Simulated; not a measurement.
Reactions of CH₄BrGaOS (`C[O][Ga]([SH])[Br]`).

Program: an electronic-structure code. Geometries: PBE0-D4/def2-TZVP. ΔE: electronic, gas phase. CCSD(T)/CBS is the MP2 limit (def2-TZVPP, def2-QZVPP) plus CCSD(T) − MP2 in def2-TZVPP, frozen cores. This one scheme is used for every species, atoms too. DFT in def2-TZVPP. Open shells (•) are unrestricted, without spin–orbit coupling. Spin–orbit coupling would lower the free atoms: clearly for Br. For Br, Ga outer-core shells are correlated without core-valence functions, so the limit isn't a true one: a few kJ/mol of doubt a bond, and 10 to 20 or more in all where bonds break to atoms. Scalar relativity is left out up to krypton. One conformer a species, not always the lowest.

| reaction | CCSD(T)/CBS(def2) (kJ/mol) |
| --- | --- |
| `C[O][Ga]([SH])[Br]` + CH₃OH → `C[O][Ga]([SH])[O]C` + HBr | 79 |
| `C[O][Ga]([SH])[Br]` + H₂O → `C[O][Ga]([OH])[SH]` + HBr | 77 |
| `C[O][Ga]([SH])[Br]` + `O[SiH3]` → `C[O][Ga]([Br])[O][SiH3]` + H₂S | ? |
| `C[O][Ga]([SH])[Br]` + H₂O → `[OH][Ga]([SH])[Br]` + CH₃OH | 8 |
| `C[O][Ga]([SH])[Br]` + H–F → `C[O][Ga]([F])[SH]` + HBr | 53 |
| `C[O][Ga]([SH])[Br]` → Br• + `C[O][Ga][SH]`• | ? |
| `C[O][Ga]([SH])[Br]` + `[OH][GaH][OH]` → `C[O][GaH][OH]` + `[OH][Ga]([SH])[Br]` | 9 |
| `C[O][Ga]([SH])[Br]` → `[CH2]` (triplet) + `[OH][Ga]([SH])[Br]` | 382 |
| `C[O][Ga]([SH])[Br]` + `O[SiH3]` → `C[O][Ga]([SH])[O][SiH3]` + HBr | 59 |
| `C[O][Ga]([SH])[Br]` + `CO[SiH](O)Cl` → `CO[Si](C)(O)Cl` + `[OH][Ga]([SH])[Br]` | ? |

**Question.** Fill in the missing values. (Estimate.)

**Answer.** The calculation gave: `C[O][Ga]([SH])[Br]` + `O[SiH3]` → `C[O][Ga]([Br])[O][SiH3]` + H₂S: +23.9 kJ/mol; `C[O][Ga]([SH])[Br]` → Br• + `C[O][Ga][SH]`•: +410.6 kJ/mol; `C[O][Ga]([SH])[Br]` + `CO[SiH](O)Cl` → `CO[Si](C)(O)Cl` + `[OH][Ga]([SH])[Br]`: -108.3 kJ/mol.

Largest T1 diagnostic: 0.017, for `C[O][Ga][SH]`•.

Wall-clock times of runs on species here (2 to 13 atoms): PBE0-D4/def2-TZVPP single point (19 runs), 0.15 to 7.5 s each on 2 to 4 threads, plus one NVIDIA H100 GPU for 4 of the runs; PBE0-D4/def2-TZVP vibrational analysis (13 runs), 0.8 s to 2.4 min each on 2 to 4 threads, plus one NVIDIA H100 GPU for 3 of the runs. They ran on various AMD EPYC, Arm Neoverse and Intel Xeon processors (where recorded). Some hosts and some GPUs were shared with other jobs. The program was a development build.
